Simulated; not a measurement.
Q: These are the eigenvalues of the occupied orbitals of an atom or ion with whole-number occupations (eV). Calculated with a radial shooting solver on a logarithmic mesh with Libxc functionals: scalar-relativistic Kohn-Sham, BLYP, spin-unpolarised, spherical densities, finite nucleus; Fermi nuclear charge, rms radius of each element as measured or else 0.836 A^(1/3) + 0.57 fm.

orbital  eigenvalue
1s        -101322.8
2s        -18542.38
2p        -15683.29
3s        -4577.722
3p        -3771.520
3d        -3009.357
4s        -1111.040
4p        -847.0385
4d        -560.4138
4f        -249.2534
5s        -226.6524
5p        -148.6124
5d         -62.6901
6s         -33.5443
6p         -17.2240

Which element is it, and in what charge state? The configuration may be excited.

A: Z = 87, francium, charge +1: Fr+ in [Rn]. The list shows which subshells hold electrons but not how many an open one holds; the 1s level, -3723.5 hartree, gives Z - s = 86.3 by -(Z - s)^2/2, which with screening and relativity narrows Z to a few neighbours, and the depths of the outer levels then fix element, charge and occupations together.

Run time: the calculation behind this took 0.21 s of wall time on one thread (processor not recorded).
